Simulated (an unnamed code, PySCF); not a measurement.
Al(H)(Cl)2(MeCN) (C2H4AlCl2N), SMILES CC#N.[Cl][AlH][Cl] (of its parts, which are bonded in the computed structure), neutral, multiplicity 1. Atoms are numbered in the order given.

```xyz
10

Al     0.6053    -0.9586    -0.0577
H      1.8729    -1.2511    -0.9439
Cl     0.8978    -0.7007     2.0440
Cl    -1.2335    -1.8988    -0.6091
C     -0.5281     3.3941    -1.1128
C     -0.1474     2.0291    -0.8022
N      0.1488     0.9448    -0.5505
H     -1.5725     3.4158    -1.4588
H      0.1252     3.7925    -1.9035
H     -0.4309     4.0184    -0.2117
```
Charge 0, spin multiplicity 1.

The structure is a stationary point at B3LYP-D3(BJ)/def2-SVP. The structure was generated by enumeration; whether it is a known compound was not checked.

Two levels are set side by side: PBE-D3(BJ)/def2-SVP (unnamed code) and B3LYP-D3(BJ)/def2-SVP (unnamed code). Each level has its own optimised geometry; the coordinates shown are those of the second. Frequencies come from the Hessian of PySCF at each geometry. Differences are taken from unrounded values.

| quantity | B3LYP-D3(BJ) | PBE-D3(BJ) | PBE-D3(BJ) minus B3LYP-D3(BJ) |
|---|---|---|---|
| mean bond length (Å) | 1.530 | 1.537 | 0.007 |
| bond Al1–Cl3 (Å) | 2.138 | 2.144 | 0.006 |
| bond Al1–Cl4 (Å) | 2.138 | 2.144 | 0.006 |
| bond Al1–N7 (Å) | 2.018 | 2.021 | 0.003 |
| bond C5–C6 (Å) | 1.451 | 1.447 | -0.003 |
| bond C6–N7 (Å) | 1.152 | 1.164 | 0.012 |
| bond Al1–H2 (Å) | 1.574 | 1.590 | 0.016 |
| bond C5–H8 (Å) | 1.100 | 1.108 | 0.008 |
| bond C5–H9 (Å) | 1.100 | 1.108 | 0.008 |
| bond C5–H10 (Å) | 1.100 | 1.108 | 0.008 |
| highest harmonic wavenumber (cm⁻¹) | 3148 | 3089 | -59 |
| mean harmonic wavenumber (cm⁻¹) | 1050 | 1020 | -30 |
| zero-point energy (kcal/mol) | 36.03 | 34.99 | -1.04 |

Exact exchange shortens and stiffens bonds; PBE has none. Differences between two approximate levels are no errors against the true value.
